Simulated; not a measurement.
Reactions of `[OH][Ga]([F])[CH2][SiH3]`.

Gas-phase electronic energies from the program, PBE0-D4/def2-TZVP geometries. CCSD(T)/CBS is the MP2 limit (def2-TZVPP, def2-QZVPP) plus CCSD(T) − MP2 in def2-TZVPP, frozen cores. This one scheme is used for every species. Double bonds are as drawn, so ΔE can hold a change between cis and trans. For Ga, Ge outer-core shells are correlated without core-valence functions, which leaves a few kJ/mol of doubt a bond. Scalar relativity is left out up to krypton. Each species was taken in one conformer, which may not be the lowest.

Q: Order these by ΔE at CCSD(T)/CBS, lowest first. (Estimate.)
A. `[OH][Ga]([F])[CH2][SiH3]` + H₂ → `[OH][GaH][F]` + `C[SiH3]`
B. `[OH][Ga]([F])[CH2][SiH3]` + `OC(O)=S` → `OC(=S)OC[SiH3]` + `[OH][GaH][F]`
C. `[OH][Ga]([F])[CH2][SiH3]` + `CC/C=C/[SiH3]` → `C[CH2][Ga]([OH])[F]` + `[SiH3]/C=C/C[SiH3]`
D. `[OH][Ga]([F])[CH2][SiH3]` + H–F → `[OH][Ga]([F])[F]` + `C[SiH3]`
E. `[OH][Ga]([F])[CH2][SiH3]` + HCl → `[OH][Ga]([F])[Cl]` + `C[SiH3]`
F. `[OH][Ga]([F])[CH2][SiH3]` + H₂S → `[OH][Ga]([F])[SH]` + `C[SiH3]`
G. `[OH][Ga]([F])[CH2][SiH3]` + `[OH][GeH2][SH]` → `[OH][Ga]([F])[SH]` + `[OH][GeH2][CH2][SiH3]`
H. `[OH][Ga]([F])[CH2][SiH3]` + `OF` → `[OH][Ga]([OH])[F]` + `FC[SiH3]`

A: H (-348.3 kJ/mol), E (-94.2 kJ/mol), F (-78.3 kJ/mol), D (-54.2 kJ/mol), G (-22.2 kJ/mol), A (-10.0 kJ/mol), C (+21.3 kJ/mol), B (+114.2 kJ/mol).

Largest T1 diagnostic: 0.016, for `OC(O)=S`.

Wall-clock times of runs on species here (2 to 15 atoms): PBE0-D4/def2-TZVPP single point (20 runs), 0.05 to 6 s each on 2 to 4 threads, plus one NVIDIA H100 GPU for one of the runs; PBE0-D4/def2-TZVP vibrational analysis (14 runs), 0.15 s to 2.9 min each on 2 to 4 threads. They ran on various AMD EPYC, Arm Neoverse and Intel Xeon processors (where recorded). Some hosts and some GPUs were shared, and the program was a development build.
